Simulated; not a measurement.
Trial structure: [SiH2F3]−, start shape: pentagonal planar.

```xyz
6

Si     0.0554     0.0403     0.0000
H      1.4427     0.0403     0.0000
H      0.4841     1.3596     0.0000
F     -1.2724     1.0050     0.0000
F     -1.2724    -0.9245     0.0000
F      0.5626    -1.5207     0.0000
```
Charge -1, spin multiplicity 1.

Question: What does the optimisation end at, by PBE0-D3(BJ)/def2-TZVPD, restricted as run?

Answer: After 8 energy evaluations the energy has fallen by 43.2 kcal/mol and the intended bonds are there, in a shape that is pentagonal planar. The end point (C2v): saddle of order 3, 1590i, 345i, 240i cm⁻¹. The lowest imaginary mode moves mainly H2, H3. The symmetry of the start probably held the run here.
Displaced along the imaginary mode, the structure relaxes by a further 145.3 kcal/mol and now the bonds are those of the previous point, in a shape that is trigonal bipyramidal, trans F/F (now against before: F–Si 1.64/1.71 against 1.67/1.89 Å; H–Si 1.50 against 1.59 Å; sorted bond angles differing by up to 51°). The end point (C2v): minimum.

Final distances Si1–H2 1.504 Å, Si1–H3 1.504 Å, Si1–F4 1.710 Å, Si1–F5 1.640 Å, Si1–F6 1.710 Å; angles at Si1 89, 89, 89, 89, 91, 91, 117, 117, 126, 178°.

Bonds are judged by distance (1.2 times the sum of covalent radii, 1.32 for bridging hydrogen, 1.5 where pieces are held stiffly; atoms across a flat four-ring of two O, N, S or halogen bridges, and doubly bridged s-block atoms, are not joined).
